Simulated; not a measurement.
The numbers below are computed, except where a source is named.
Cf81+, 17 electrons, occupied as [Ne] 3s2 3p5.

Code: a radial shooting solver on a logarithmic mesh with Libxc functionals. Model: scalar-relativistic Kohn-Sham, PBE, spin-polarised, spherical densities, point nucleus; open shells are filled with parallel spins first (spin-orbit coupling, left out, can overturn this in heavy ions).

Energy parts (eV):
total: -661535.27
kinetic: 846838.88
electron-nucleus: -1555630.76
Hartree: 54097.47
exchange-correlation: -6840.85

Orbitals (lengths in bohr, moments of r in powers of bohr; r(90%) holds 90 % of the orbital's charge):
orbital,occ.,eigenvalue (eV),r(90%),<r>
1s up,1,-143420.6,0.0231,0.01236
1s down,1,-143415.3,0.0231,0.01236
2s up,1,-33392.81,0.0806,0.05150
2s down,1,-33389.25,0.0806,0.05150
2p up,3,-28443.58,0.0798,0.04883
2p down,3,-28438.50,0.0798,0.04883
3s up,1,-13182.07,0.186,0.1269
3s down,1,-13168.30,0.186,0.1269
3p up,3,-11771.25,0.193,0.1300
3p down,2,-11757.65,0.193,0.1301

The highest occupied level is 3p down at -11757.7 eV. The density falls to 0.001 e/bohr^3 at r = 0.43 bohr. For comparison, the ionisation energy in NIST's Atomic Spectra Database is 11470 eV (theoretical). In exact Kohn-Sham theory the highest level is minus the ionisation energy, but local and semilocal functionals leave it too shallow, through self-interaction and a potential that decays too fast; potentials with the right tail come closer. Summed over all electrons, <r^2> = 0.1592 bohr^2, which gives a Langevin (diamagnetic) susceptibility term of -0.126 x 10^-6 cm^3/mol. Spin moment in Bohr magnetons: 1.

Run time: the run behind this took 0.13 s of wall time on one thread (processor not recorded).
